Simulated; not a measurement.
C2H6FInS (`C[S][In]([CH3])[F]`). Charge 0, multiplicity 1. In: def2 effective core potential.

```xyz
11

C    -2.073   -0.522   -0.725
S    -0.892   -1.896   -0.535
In    1.045   -0.772    0.226
C     1.548    1.255    0.657
F     2.482   -2.077    0.503
H    -3.007   -0.968   -1.068
H    -2.263   -0.014    0.219
H    -1.743    0.198   -1.473
H     1.357    1.880   -0.215
H     2.603    1.300    0.922
H     0.943    1.614    1.490
```

Question: List the harmonic frequencies (cm⁻¹, unscaled) at PBE0-D4/def2-TZVP. (Best estimate.)

Answer: The calculation gave: 8, 59, 68, 87, 121, 122, 176, 361, 519, 573, 718, 722, 739, 966, 978, 1192, 1351, 1448, 1449, 1474, 1474, 3066, 3072, 3154, 3156, 3167, 3181.

Wall-clock time of a run on this molecule: PBE0-D4/def2-TZVP vibrational analysis, 1.9 min. It ran on 4 threads of Intel Xeon 6975P-C. Shared host; development build.
